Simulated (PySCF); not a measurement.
HfO2, triplet, at a GFN2-xTB geometry (such geometries of metal compounds can be far from the true shape) (the multiplicity is a formal guess) (core potentials on Hf); PySCF with HF/def2-SVP, IEF-PCM(water).

A correct input:

The PySCF input:
```python
from pyscf import gto, scf, solvent

mol = gto.M(
    atom='''
Hf    0.04542226   -0.03636071    0.04428852
O     1.11343974    0.46750133   -1.30139062
O    -1.52224006   -0.14025490    0.90279391
''',
    basis='def2-svp',
    ecp={'Hf': 'def2-svp'},
    spin=2,
    verbose=3,
)

mf = scf.UHF(mol)
mf = mf.PCM()
mf.with_solvent.method = 'IEF-PCM'
mf.with_solvent.eps = 78.3553
mf.kernel()
```

It converges to -197.02025 Eh.

Edit:
```diff
 mf = mf.PCM()
-mf.with_solvent.method = 'IEF-PCM'
+mf.with_solvent.method = 'IEFPCM-SMD'
 mf.with_solvent.eps = 78.3553
```

Q: What does the program do after this edit?

A: The model's name is misspelt. The run stops with an error: `RuntimeError: Unknown implicit solvent model: IEFPCM-SMD`.

Edit:
```diff
 mf.with_solvent.method = 'IEF-PCM'
-mf.with_solvent.eps = 78.3553
+mf.with_solvent.eps = 1.78
 mf.kernel()
```

Q: What happens when this is run?

A: The optical dielectric constant of water was typed for the static one. The run ends without an error, but with the wrong result: -197.00242 Eh against -197.02025 Eh for the correct input (11.19 kcal/mol).
